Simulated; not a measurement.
cis-HfMe2(moe)2 (C8H20HfO4). Charge 0, multiplicity 3. Geometry r2SCAN-D4/def2-SVP, that of the neutral singlet.

```csv
atom,x (Å),y (Å),z (Å)
Hf1,-0.7200,-0.8428,-0.3064
C2,-2.6793,-1.4285,-1.2067
H3,-3.3918,-1.7760,-0.4338
H4,-2.5717,-2.2479,-1.9421
H5,-3.1686,-0.5859,-1.7348
C6,-1.6183,0.2740,1.4848
H7,-1.0407,1.0480,2.0243
H8,-1.8358,-0.5185,2.2316
H9,-2.6048,0.7238,1.2529
O10,0.4207,-0.7032,-1.9600
C11,0.6600,0.3746,-2.7923
C12,0.6548,1.6428,-1.9542
O13,-0.4049,1.4712,-0.9965
C14,-0.8249,2.6928,-0.4030
H15,-0.1243,0.4534,-3.5757
H16,1.6336,0.2929,-3.3184
H17,0.4626,2.5482,-2.5573
H18,1.6067,1.7783,-1.4034
H19,0.0059,3.1648,0.1533
H20,-1.1752,3.3879,-1.1849
H21,-1.6410,2.4619,0.2887
O22,-0.1344,-2.5484,0.5068
C23,1.1138,-2.8654,1.0305
C24,1.6170,-1.6900,1.8515
O25,1.4250,-0.5288,1.0417
C26,1.8482,0.6663,1.6615
H27,1.8396,-3.0830,0.2194
H28,1.0660,-3.7621,1.6796
H29,2.6872,-1.7952,2.1160
H30,1.0265,-1.5768,2.7828
H31,1.3403,0.8157,2.6317
H32,2.9422,0.6599,1.8209
H33,1.5855,1.4960,0.9913
```

In the def2 sets Hf takes a core potential; there is no spin–orbit coupling. At PBE0-D4/def2-SVP a singlet of charge 0 lies 4.98 eV below the triplet at the same geometry.

**Question.** Estimate the α-spin orbital energies around the gap (eV) with PBE-D4/def2-SVP, r2SCAN-D4/def2-SVP, PBE0-D4/def2-SVP.

**Answer.** 
| orbital | PBE-D4/def2-SVP | r2SCAN-D4/def2-SVP | PBE0-D4/def2-SVP |
| --- | --- | --- | --- |
| HOMO−5 | -6.13 | -6.52 | -7.72 |
| HOMO−4 | -6.05 | -6.28 | -7.37 |
| HOMO−3 | -5.90 | -6.09 | -7.24 |
| HOMO−2 | -5.66 | -5.84 | -6.90 |
| HOMO−1 | -5.50 | -5.64 | -6.69 |
| HOMO | -0.33 | -0.46 | -1.35 |
| LUMO | 0.10 | 0.49 | 0.89 |
| LUMO+1 | 0.19 | 0.56 | 1.24 |
| LUMO+2 | 0.62 | 1.18 | 1.37 |
| LUMO+3 | 0.65 | 1.21 | 1.50 |
| LUMO+4 | 0.86 | 1.40 | 1.75 |
| LUMO+5 | 1.03 | 1.53 | 2.12 |
| β HOMO | -5.26 | -5.26 | -6.00 |
| β LUMO | -5.02 | -4.98 | -4.39 |

Wall time of the runs with 33 atoms in the input: PBE-D4/def2-SVP single point, 27 s; r2SCAN-D4/def2-SVP single point, 1.7 min; PBE0-D4/def2-SVP single point, 3.5 min. They ran on 4 threads of Arm Neoverse V1. Launch command: `dft run in.yaml --threads 4 --pin off --events-out ev --progress --plain --max-ram 6963MiB`. Each time covers all that its run computed. The hosts were shared, so the times are rough. The program was a development build.
